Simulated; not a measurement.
```yaml
crystal:
  periodic: [false, false, false]
  atoms:
    - {symbol: Ga, position_ang: [0.581646, 0.851268, -1.977616]}
    - {symbol: Te, position_ang: [0.567125, 0.822657, 0.814536]}
    - {symbol: C, position_ang: [1.049331, -1.285850, 0.966979]}
    - {symbol: C, position_ang: [-1.574905, 0.513693, 0.946715]}
    - {symbol: H, position_ang: [0.500824, -1.816256, 0.166910]}
    - {symbol: H, position_ang: [0.775581, -1.659020, 1.970426]}
    - {symbol: H, position_ang: [2.138956, -1.381566, 0.804989]}
    - {symbol: H, position_ang: [-1.863570, -0.202152, 0.155197]}
    - {symbol: H, position_ang: [-1.836407, 0.140216, 1.953318]}
    - {symbol: H, position_ang: [-2.053912, 1.493070, 0.762387]}
    - {symbol: H, position_ang: [2.147836, 0.782618, -2.230802]}
    - {symbol: H, position_ang: [-0.167231, 2.233966, -2.205259]}
    - {symbol: H, position_ang: [-0.265264, -0.492645, -2.127779]}
basis:
  gaussian: {orbitals: def2-SVP}
hamiltonian: {xc: {name: BLYP}, pseudopotentials: {relativity: none}}
scf: {omitted_lower_state_checks: [starts]}
```

```sh
$ dft run in.yaml --threads 2 --pin off --events-out ev --progress --plain --max-ram 32768MiB --backend cpu
```

It prints (some lines left out):

```
Functional definition: BLYP
1513 factors; their error is unknown
mean field evaluation 1: about -61865.8092 eV, gradient 8.0e1 eV
mean field evaluation 2: about -61834.7330 eV, gradient 1.2e2 eV
mean field evaluation 4: about -61881.4319 eV, gradient 6.9e0 eV
mean field evaluation 8: about -61881.5797 eV, gradient 1.2e-1 eV
mean field evaluation 16: about -61881.5339 eV, gradient 1.8e-4 eV
mean field -61881.53390442 eV, -2274.1044261773 hartree, gradient 3.5e-5 eV, S^2 0.000000; 0 other end points of the search recorded, 0 dependent functions left out
reference -61881.53429327 eV, -2274.1044404674 hartree; 38, 38 occupied and 93, 93 virtual orbitals, 1513 factors
Total energy: -61881.53429327 eV, -2274.1044404674 hartree
Checks for a lower state left out: starts
```

Hardware: 2 threads of AMD EPYC 7R13 on a shared host. Wall time 2 s.

In the def2 sets Te takes a core potential; there is no spin–orbit coupling.
